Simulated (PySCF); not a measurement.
Work out the structure from these simulated measurements.

Elements present: C, H, O, P and Si. Monoisotopic mass: 172.0473 u.

| Quantity | Value |
| --- | --- |
| NMR, other nuclei | isotropic shieldings of nuclei other than C and H, by class: -35 (1 O), 357 (1 Si), 136 (1 P) ppm [GIAO PBE0/pcSseg-1] |
| 1H NMR | chemical shifts (computed TMS as zero) by class: 8.16 (1 H), 2.56 (3 H), 0.30 (9 H) ppm [GIAO PBE0/pcSseg-1] |
| Rotational structure | rotational constants A, B, C: 1.893, 0.578, 0.519 GHz [GFN2-xTB] |
| Dipole | 1.03 D [PBE0/pcSseg-1] |
| 13C NMR | chemical shifts (computed TMS as zero) by class: 217.9 (1 C), 155.7 (1 C), 148.8 (1 C), 14.8 (1 C), 0.9 (3 C) ppm [GIAO PBE0/pcSseg-1] |

Gas-phase values; electronic properties from PySCF, density fitting. Levels stand in brackets. Isolated species at its GFN2-xTB geometry, gas phase. NMR values are class means; diastereotopic atoms form classes of their own.

Q: Which formula fits the mass and the elements?

A: C7H13OPSi (calculated 172.0473). No other formula that holds each of these elements comes within 0.0003 u with a fitting electron parity and a possible valence count.

Q: Give a SMILES that accounts for the data.

A: Numbering: `[CH3:1][c:2]1[cH:3][o:4][c:5]([Si:6]([CH3:7])([CH3:8])[CH3:9])[p:10]1`. 7 carbons fall into 5 classes; from least to most shielded: substituted aromatic carbon [C5] (217.9 ppm), aromatic CH next to a ring oxygen [C3] (155.7 ppm), substituted aromatic carbon [C2] (148.8 ppm), benzylic-type carbon [C1] (14.8 ppm), Si-methyl carbon [C7/C8/C9] (0.9 ppm, 3 C, up to 6.5 ppm apart in this geometry). Hydrogen classes from least to most shielded: 1 H on an aromatic CH next to a ring oxygen, C3 (8.16 ppm), 3 H on a benzylic-type carbon, C1 (2.56 ppm), 9 H on 3 Si-methyl carbons, C7/C8/C9 (0.30 ppm). The other shieldings belong to: -35 ppm, furan-type oxygen [O4]; 357 ppm, four-coordinate silicon [Si6]; 136 ppm, phosphorus bonded to 2 C [P10]. The optimised geometry has point group C1 and is an asymmetric top. Structure: `Cc1pc(oc1)[Si](C)(C)C`. Computed isomers that give other values at the same levels: `CO/C([SiH3])=P/C1=CCCC1` (13C chemical shifts (computed TMS as zero) by class: 235.2 (1 C), 156.9 (1 C), 147.1 (1 C), 62.2 (1 C), 42.4 (1 C), 38.6 (1 C), 26.5 (1 C) ppm); `O=[P@@]1(C2CC2)C=C([SiH3])CC1` (13C chemical shifts (computed TMS as zero) by class: 162.5 (1 C), 151.6 (1 C), 35.8 (1 C), 31.7 (1 C), 11.2 (1 C), 2.9 (1 C), 2.7 (1 C) ppm); `COc1cccp1[SiH](C)C` (13C chemical shifts (computed TMS as zero) by class: 187.1 (1 C), 143.0 (1 C), 122.1 (1 C), 110.8 (1 C), 58.6 (1 C), -0.8 (2 C) ppm). The assignments are read from this structure; whether some other isomer fits the data as well wasn't checked.

The values belong to the conformer `[CH3:1][c:2]1[cH:3][o:4][c:5]([Si:6]([CH3:7])([CH3:8])[CH3:9])[p:10]1`: O4–C5–Si6–C7 135°.

Time and hardware: 4 timed runs behind this (PBE0/pcSseg-1 NMR shielding; inputs of 23 atoms) took 57 s to 3.9 min of wall time each, on one thread of AMD EPYC 7B13 or Arm Neoverse V1 (where recorded). Some hosts were shared, so the times are rough.
